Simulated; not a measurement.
Values are calculated unless marked as measured or tabulated.
No3+, 99 electrons, occupied as [Rn] 5f13. Level of theory: scalar-relativistic Kohn-Sham, PBE, spin-unpolarised, spherical densities, finite nucleus; Fermi nuclear charge, rms radius 5.9 fm (estimated from 0.836 A^(1/3) + 0.57 fm) (a radial shooting solver on a logarithmic mesh with Libxc functionals).

Normalised radial functions P(r) = r R(r), r in bohr:

r,5f
0.002113,0.0000
0.002441,0.0000
0.002841,0.0000
0.003281,0.0000
0.00379,0.0000
0.004377,0.0000
0.005095,0.0000
0.005884,0.0000
0.006795,0.0001
0.007848,0.0001
0.009063,0.0002
0.01055,0.0003
0.01219,0.0006
0.01407,0.0009
0.01625,0.0015
0.01892,0.0026
0.02185,0.0042
0.02524,0.0067
0.02914,0.0107
0.03366,0.0170
0.03918,0.0270
0.04525,0.0413
0.05226,0.0621
0.06036,0.0912
0.07026,0.1335
0.08115,0.1862
0.09371,0.2517
0.1082,0.3281
0.125,0.4105
0.1455,0.4936
0.168,0.5540
0.1941,0.5792
0.2241,0.5515
0.2609,0.4492
0.3013,0.2779
0.348,0.0423
0.4019,-0.2357
0.4642,-0.5221
0.5404,-0.7903
0.6241,-0.9749
0.7207,-1.0704
0.8323,-1.0753
0.969,-0.9991
1.119,-0.8751
1.292,-0.7260
1.493,-0.5725
1.724,-0.4294
2.007,-0.2992
2.318,-0.2003
2.676,-0.1258
3.091,-0.0732
3.598,-0.0374
4.156,-0.0176
4.799,-0.0072

5f: eigenvalue -36.706 eV, 1 radial node at r = 0.356 bohr, <r> = 1.01 bohr, 90 % of the charge inside 1.59 bohr.

Cost: the run behind this took 0.16 s of wall time on one thread (processor not recorded).
